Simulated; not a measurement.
Reactions of CH4Cl2OSTi, SMILES `C[O][Ti]([SH])([Cl])[Cl]`.

Program: an electronic-structure code. Geometries: PBE0-D4/def2-TZVP. ΔE: electronic, gas phase. CCSD(T)/CBS adds triple-zeta CCSD(T) − MP2 to the extrapolated MP2 energy (def2 sets, frozen cores). This one scheme is used for every species. DFT in def2-TZVPP. B3LYP here is the variant with VWN-RPA as its local correlation; programs differ in this. Triplets are unrestricted, without spin–orbit coupling. For Br, Ti outer-core shells are correlated without core-valence functions, which leaves a few kJ/mol of doubt a bond. Scalar relativity is left out up to krypton. One conformer a species, not always the lowest.

```tsv
reaction	B3LYP-D4 (kJ/mol)	ωB97X-V (kJ/mol)	r2SCAN-D4 (kJ/mol)	HF/CBS(def2) (kJ/mol)	CCSD(T)/CBS(def2) (kJ/mol)
`C[O][Ti]([SH])([Cl])[Cl]` → `C[S][Ti]([OH])([Cl])[Cl]`	-19	-20	-22	-7	-25
`C[O][Ti]([SH])([Cl])[Cl]` + HCl → `[SH][Ti]([Cl])([Cl])[Cl]` + CH₃OH	13	18	9	15	11
`C[O][Ti]([SH])([Cl])[Cl]` + `CCS[SiH3]` → `CCS[SiH2]C` + `[OH][Ti]([SH])([Cl])[Cl]`	-70	-73	-77	-62	-76
`C[O][Ti]([SH])([Cl])[Cl]` + `FB(Cl)Br` → `[SH][Ti]([Cl])([Cl])[Cl]` + `COB(F)Br`	-53	-46	-52	-57	-53
`C[O][Ti]([SH])([Cl])[Cl]` + H₂S → `[SH][Ti]([SH])([Cl])[Cl]` + CH₃OH	67	74	63	83	61
`C[O][Ti]([SH])([Cl])[Cl]` + `O[Si@H](Cl)[Si@@H](O)F` → `[F][Ti]([SH])([Cl])[Cl]` + `CO[Si@@H](O)[Si@@H](O)Cl`	37	33	35	34	45
`C[O][Ti]([SH])([Cl])[Cl]` + `COCO` → `COCOC` + `[OH][Ti]([SH])([Cl])[Cl]`	13	9	11	12	13
`C[O][Ti]([SH])([Cl])[Cl]` → `[CH2]` (triplet) + `[OH][Ti]([SH])([Cl])[Cl]`	404	417	384	266	406
`C[O][Ti]([SH])([Cl])[Cl]` + H–F → `C[O][Ti]([F])([SH])[Cl]` + HCl	-15	-24	-17	-26	-3
`C[O][Ti]([SH])([Cl])[Cl]` + H₂O → `[OH][Ti]([SH])([Cl])[Cl]` + CH₃OH	27	23	26	20	31
```

Largest T1 diagnostic: 0.027, for `[SH][Ti]([SH])([Cl])[Cl]`, so its coupled-cluster energy is less sure.

Wall times of runs on species here (2 to 15 atoms): PBE0-D4/def2-TZVPP single point (21 runs), 0.15 to 8.6 s each on 2 to 4 threads, plus one NVIDIA H100 GPU for 5 of the runs; PBE0-D4/def2-TZVP vibrational analysis (15 runs), 0.8 s to 6.6 min each on 2 to 4 threads. They ran on various AMD EPYC and Arm Neoverse processors (where recorded). Some hosts and some GPUs were shared, and the program was a development build.
